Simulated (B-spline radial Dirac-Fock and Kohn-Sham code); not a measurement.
**Core and valence levels of Es⁵⁰⁺**

System: einsteinium as Es⁵⁰⁺, configuration [Kr] 4d10 4f3; nuclear rms radius 5.8505 fm (A = 252).

Input of the calculation (task.json; shells as n, l, electrons):

```json
{"items": [{
  "Z": 99,
  "q": 50,
  "cfg": [[1, 0, 2], [2, 0, 2], [2, 1, 6], [3, 0, 2], [3, 1, 6], [3, 2, 10], [4, 0, 2], [4, 1, 6], [4, 2, 10], [4, 3, 3]],
  "A": 252,
  "rrms": 5.8505,
  "do": ["binding"]
}]}
```

Command: `python xray_run.py task.json out`

Level of theory: Dirac-Fock ΔSCF + Breit + QED; a radial atomic solver. The model has no electron correlation. Energies are counted from the vacuum level.

All terms are in eV, carry their sign (relaxation lowers the binding energy) and add up to the binding energy; ⟨r⟩ is the mean radius of the orbital in the initial state.

```tsv
subshell	−ε (Koopmans)	relaxation	Gaunt	retardation	self-energy	vacuum polarisation	binding energy	⟨r⟩ (bohr)
1s	141850.1	-81.34	-690.37	67.35	-463.50	129.69	140811.9	0.012
2s	29380.0	-37.08	-89.26	7.30	-79.98	21.88	29202.8	0.050
2p1/2	28461.4	-43.36	-148.36	13.36	-10.26	3.40	28276.2	0.040
2p3/2	22905.8	-35.84	-90.82	22.46	-7.54	-0.60	22793.5	0.051
3s	9397.8	-12.61	-19.53	1.70	-19.09	5.26	9353.5	0.131
3p1/2	8982.1	-14.03	-31.36	2.30	-3.02	0.92	8936.9	0.122
3p3/2	7646.8	-11.19	-19.09	4.86	-2.17	-0.18	7619.0	0.142
3d3/2	7011.7	-14.06	-14.17	1.38	1.04	-0.21	6985.7	0.122
3d5/2	6754.6	-13.09	-10.29	1.51	0.41	-0.19	6732.9	0.127
4s	4042.9	-2.37	-6.07	0.62	-5.87	1.63	4030.8	0.271
4p1/2	3850.2	-2.58	-9.40	0.76	-0.91	0.29	3838.4	0.267
4p3/2	3437.1	-1.94	-5.63	1.55	-0.68	-0.06	3430.4	0.297
4d3/2	3137.0	-2.24	-3.97	0.47	0.29	-0.06	3131.5	0.286
4d5/2	3058.6	-2.01	-2.84	0.53	0.10	-0.06	3054.3	0.295
4f	2704.0	-2.53	-0.88	0.17	0.24	-0.04	2701.0	0.271
```

For the deepest level, K (1s), the Breit terms make up -0.442 % of the binding energy, QED -0.237 % and orbital relaxation -0.058 %.

Spin-orbit splittings: 2p 5482.7 eV, 3p 1317.9 eV, 3d 252.8 eV, 4p 408.0 eV, 4d 77.21 eV.

Going to the tabulated ground configuration of the next ion removes an electron from N6,7 (4f), computed at 2701.0 eV. NIST lists 2680 ± 140 eV as the ionisation energy of this species (theoretical), -20.99 eV from the computed value, within the stated uncertainty.
